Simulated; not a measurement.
CH$_{9}$NOSi, singlet: a saddle search.

Input (in.yaml):

```yaml
crystal:
  periodic: [false, false, false]
  atoms:
    - {symbol: Si, position_ang: [-0.408000, -0.475200, 0.481900]}
    - {symbol: O, position_ang: [-1.128800, 0.798700, -1.003300]}
    - {symbol: H, position_ang: [0.148000, -1.648700, 1.246900]}
    - {symbol: H, position_ang: [-1.834200, -0.642300, 0.714000]}
    - {symbol: C, position_ang: [0.662800, 0.931400, 1.183100]}
    - {symbol: H, position_ang: [-0.432900, -0.096600, -1.563800]}
    - {symbol: N, position_ang: [0.177200, -1.094500, -1.185600]}
    - {symbol: H, position_ang: [-0.781100, 1.683600, -1.095900]}
    - {symbol: H, position_ang: [0.104400, 1.859400, 1.243000]}
    - {symbol: H, position_ang: [1.551100, 1.117500, 0.584900]}
    - {symbol: H, position_ang: [0.988100, 0.683200, 2.186800]}
    - {symbol: H, position_ang: [1.175800, -1.136700, -1.333600]}
    - {symbol: H, position_ang: [-0.222300, -1.979700, -1.458500]}
basis:
  gaussian: {orbitals: def2-SVP}
hamiltonian: {xc: pbe0, dispersion: d4}
saddle:
  max_steps: 30
```

Command:

```bash
dft run in.yaml --threads 4 --pin off --events-out ev --progress --plain --max-ram 9574MiB
```

Output of the program:

```
Functional definition: PBE0
  name "PBE0"
  cite "Adamo & Barone, J. Chem. Phys. 110, 6158 (1999) doi:10.1063/1.478522"
  cite "Perdew, Burke & Ernzerhof, Phys. Rev. Lett. 77, 3865 (1996) doi:10.1103/PhysRevLett.77.3865"
  parent pbe
  parameter a = 0.25
  parameter kappa = 0.804
  parameter beta = 0.06672455060314922
  exchange = (1 - a)*pbe_x(kappa = kappa, mu = beta*pi^2/3) + a*exact_x
  correlation = pbe_c(beta = beta)
1131 factors; integrals over basis functions are off by at most 5.3e-4 eV
mean field evaluation 1: about -12574.1440 eV, gradient 6.9e1 eV
mean field evaluation 2: about -12568.4240 eV, gradient 8.6e1 eV
mean field evaluation 4: about -12583.5273 eV, gradient 3.8e0 eV
mean field evaluation 8: about -12583.5687 eV, gradient 3.1e-2 eV
mean field -12583.56873475 eV, -462.4376215530 hartree, gradient 4.1e-5 eV, S^2 0.000000; 0 other end points of the search recorded, 0 dependent functions left out
the calculation of the forces begins
reference -12583.56876206 eV, -462.4376225564 hartree; 22, 22 occupied and 83, 83 virtual orbitals, 1131 factors
saddle search: the rotation starts from a random direction (saddle.seed = 0)
these checks for a lower state are left out or cut short: stability, starts, cluster_reference, orbital_swaps, neighbouring_geometries, increment
1131 factors; integrals over basis functions are off by at most 5.2e-4 eV
mean field evaluation 16: about -12583.5666 eV, gradient 4.7e-1 eV
mean field -12583.56728378 eV, -462.4375682306 hartree, gradient 1.7e-6 eV, S^2 0.000000; 0 other end points of the search recorded, 0 dependent functions left out
the calculation of the forces begins
reference -12583.56731111 eV, -462.4375692350 hartree; 22, 22 occupied and 83, 83 virtual orbitals, 1131 factors
these checks for a lower state are left out or cut short: stability, starts, cluster_reference, orbital_swaps, neighbouring_geometries, increment
1131 factors; integrals over basis functions are off by at most 5.2e-4 eV
mean field -12583.56465126 eV, -462.4374714874 hartree, gradient 1.1e-6 eV, S^2 0.000000; 0 other end points of the search recorded, 0 dependent functions left out
the calculation of the forces begins
reference -12583.56467855 eV, -462.4374724902 hartree; 22, 22 occupied and 83, 83 virtual orbitals, 1131 factors
these checks for a lower state are left out or cut short: stability, starts, cluster_reference, orbital_swaps, neighbouring_geometries, increment
1131 factors; integrals over basis functions are off by at most 5.3e-4 eV
mean field evaluation 32: about -12583.5663 eV, gradient 1.3e-6 eV
mean field -12583.56627068 eV, -462.4375309999 hartree, gradient 1.3e-6 eV, S^2 0.000000; 0 other end points of the search recorded, 0 dependent functions left out
the calculation of the forces begins
[...]
reference -12583.56359126 eV, -462.4374325332 hartree; 22, 22 occupied and 83, 83 virtual orbitals, 1131 factors
these checks for a lower state are left out or cut short: stability, starts, cluster_reference, orbital_swaps, neighbouring_geometries, increment
1131 factors; integrals over basis functions are off by at most 5.2e-4 eV
mean field -12583.56345304 eV, -462.4374274535 hartree, gradient 2.5e-6 eV, S^2 0.000000; 0 other end points of the search recorded, 0 dependent functions left out
the calculation of the forces begins
reference -12583.56348035 eV, -462.4374284571 hartree; 22, 22 occupied and 83, 83 virtual orbitals, 1131 factors
these checks for a lower state are left out or cut short: stability, starts, cluster_reference, orbital_swaps, neighbouring_geometries, increment
1131 factors; integrals over basis functions are off by at most 5.2e-4 eV
mean field -12583.56169518 eV, -462.4373628535 hartree, gradient 2.9e-6 eV, S^2 0.000000; 0 other end points of the search recorded, 0 dependent functions left out
the calculation of the forces begins
reference -12583.56172245 eV, -462.4373638557 hartree; 22, 22 occupied and 83, 83 virtual orbitals, 1131 factors
these checks for a lower state are left out or cut short: stability, starts, cluster_reference, orbital_swaps, neighbouring_geometries, increment
1131 factors; integrals over basis functions are off by at most 5.2e-4 eV
mean field -12583.56306074 eV, -462.4374130368 hartree, gradient 1.3e-6 eV, S^2 0.000000; 0 other end points of the search recorded, 0 dependent functions left out
the calculation of the forces begins
reference -12583.56308804 eV, -462.4374140399 hartree; 22, 22 occupied and 83, 83 virtual orbitals, 1131 factors
saddle step   1: F+E_penalty+E_count = -12583.76561892 eV  max|allowed force component| = 8.439e-1 eV/Å  curvature = -6.6074 eV/Å²  mode residual = 6.85e-2 eV/Å²  Δτ_max = 0.0000 Å  (16 rotations, 19 force calls, 282 SCF iters)  cluster: 3 rotations left out, max|force component along them| = 1.551e-7 eV/Å
saddle step   2: F+E_penalty+E_count = -12583.81388262 eV  max|allowed force component| = 3.426e-1 eV/Å  curvature = -6.1379 eV/Å²  mode residual = 1.17e0 eV/Å²  Δτ_max = 0.0524 Å  (1 rotations, 3 force calls, 53 SCF iters)  cluster: 3 rotations left out, max|force component along them| = 1.938e-7 eV/Å
saddle step   3: F+E_penalty+E_count = -12583.82255739 eV  max|allowed force component| = 1.931e-1 eV/Å  curvature = -5.4858 eV/Å²  mode residual = 1.38e0 eV/Å²  Δτ_max = 0.0479 Å  (1 rotations, 3 force calls, 54 SCF iters)  cluster: 3 rotations left out, max|force component along them| = 1.449e-7 eV/Å
saddle step   4: F+E_penalty+E_count = -12583.82568423 eV  max|allowed force component| = 1.705e-1 eV/Å  curvature = -5.5831 eV/Å²  mode residual = 7.19e-1 eV/Å²  Δτ_max = 0.0328 Å  (1 rotations, 3 force calls, 55 SCF iters)  cluster: 3 rotations left out, max|force component along them| = 1.148e-7 eV/Å
saddle step   5: F+E_penalty+E_count = -12583.82822997 eV  max|allowed force component| = 5.730e-2 eV/Å  curvature = -5.4330 eV/Å²  mode residual = 7.81e-1 eV/Å²  Δτ_max = 0.0102 Å  (1 rotations, 3 force calls, 55 SCF iters)  cluster: 3 rotations left out, max|force component along them| = 7.104e-8 eV/Å
saddle step   6: F+E_penalty+E_count = -12583.82904763 eV  max|allowed force component| = 4.308e-2 eV/Å  curvature = -5.4503 eV/Å²  mode residual = 4.70e-1 eV/Å²  Δτ_max = 0.0090 Å  (1 rotations, 6 force calls, 89 SCF iters)  cluster: 3 rotations left out, max|force component along them| = 7.843e-8 eV/Å
saddle step   7: F+E_penalty+E_count = -12583.83133377 eV  max|allowed force component| = 5.544e-2 eV/Å  curvature = -5.4982 eV/Å²  mode residual = 5.94e-1 eV/Å²  Δτ_max = 0.0493 Å  (1 rotations, 3 force calls, 53 SCF iters)  cluster: 3 rotations left out, max|force component along them| = 8.529e-8 eV/Å
saddle step   8: F+E_penalty+E_count = -12583.83193978 eV  max|allowed force component| = 4.494e-2 eV/Å  curvature = -5.4571 eV/Å²  mode residual = 7.45e-1 eV/Å²  Δτ_max = 0.0272 Å  (1 rotations, 8 force calls, 121 SCF iters)  cluster: 3 rotations left out, max|force component along them| = 6.923e-8 eV/Å
saddle step   9: F+E_penalty+E_count = -12583.83240475 eV  max|allowed force component| = 7.063e-3 eV/Å  curvature = -5.4796 eV/Å²  mode residual = 3.92e-1 eV/Å²  Δτ_max = 0.0095 Å  (1 rotations, 9 force calls, 132 SCF iters)  cluster: 3 rotations left out, max|force component along them| = 5.167e-8 eV/Å
saddle search: the force at step 10 is within saddle.f_tol, and the search now checks the order of the point unasked, as it does wherever a lone molecule whose rigid rotations it leaves out would converge (saddle.isolated_cluster): at most 100 rotations across the mode and 202 force calls, two more next to a line or behind a second negative curvature, two more where it reads a positive, two for each turn that reads one and six more at each negative that it reads, and up to 22 at one that stands (24 where saddle.amplitude is under 0.005 Å), over each length that the point is read over (saddle.order_check: false declines the check)
saddle search: the rotation starts from a random direction (saddle.seed = 0)
saddle step  10: F+E_penalty+E_count = -12583.83248271 eV  max|allowed force component| = 3.594e-3 eV/Å  curvature = -5.6107 eV/Å² (error put at 0.0063; -5.6168 at half of saddle.amplitude)  mode residual = 4.93e-1 eV/Å²  Δτ_max = 0.0136 Å  (1 rotations, 64 force calls, 852 SCF iters)  order check (unasked): unresolved, curvature across the mode = +0.0733 eV/Å² (56 force calls)  cluster: 3 rotations left out, max|force component along them| = 6.957e-8 eV/Å
saddle search: converged; its order check could not tell the order of the point: after 52 rotations it read +0.073 eV/Å² across the mode with a residual of 7.25e-2 eV/Å², and holds the second-lowest curvature to +0.073 eV/Å² at the most. That shows no second curvature under the negative of saddle.curvature_tol, and does not show that there is none
Total energy: -12583.83250991 eV, -462.4473151113 hartree
Atom 0 at    -0.390158    -0.445225     0.449961 Å, force     0.002427    -0.000197    -0.001037 eV/Å
Atom 1 at    -1.045671     0.798236    -1.005198 Å, force     0.001338     0.003594     0.000598 eV/Å
Atom 2 at     0.256228    -1.609168     1.214374 Å, force     0.000102    -0.000086    -0.000384 eV/Å
Atom 3 at    -1.818737    -0.692936     0.801794 Å, force    -0.001870    -0.000473     0.000388 eV/Å
Atom 4 at     0.610214     0.970271     1.201025 Å, force     0.000985     0.000521     0.000900 eV/Å
Atom 5 at    -0.339211    -0.099785    -1.608100 Å, force    -0.000381    -0.000283     0.000115 eV/Å
Atom 6 at     0.151764    -1.133898    -1.254905 Å, force    -0.000341    -0.000421     0.001638 eV/Å
Atom 7 at    -0.764087     1.717516    -0.968158 Å, force    -0.001283    -0.002991    -0.001040 eV/Å
Atom 8 at     0.060722     1.923741     1.209438 Å, force     0.001271    -0.000691    -0.001107 eV/Å
Atom 9 at     1.530531     1.121856     0.610378 Å, force    -0.001578    -0.000605     0.001933 eV/Å
Atom 10 at     0.923868     0.726702     2.227202 Å, force    -0.000602     0.000241    -0.001593 eV/Å
Atom 11 at     1.154583    -1.288288    -1.346553 Å, force    -0.000876     0.000987    -0.000721 eV/Å
Atom 12 at    -0.329948    -1.988923    -1.531357 Å, force     0.000809     0.000405     0.000311 eV/Å
Dipole moment:     0.437769    -0.050825    -0.421349 e Å

[the SCF lines of later steps are left out]
```

Hardware: 4 CPU threads of an Arm Neoverse V1, shared host. Wall time about 2.1 min.


The run ended normally. No guess of the unstable mode was given, so the search starts along a random direction and may reach another saddle than the intended one.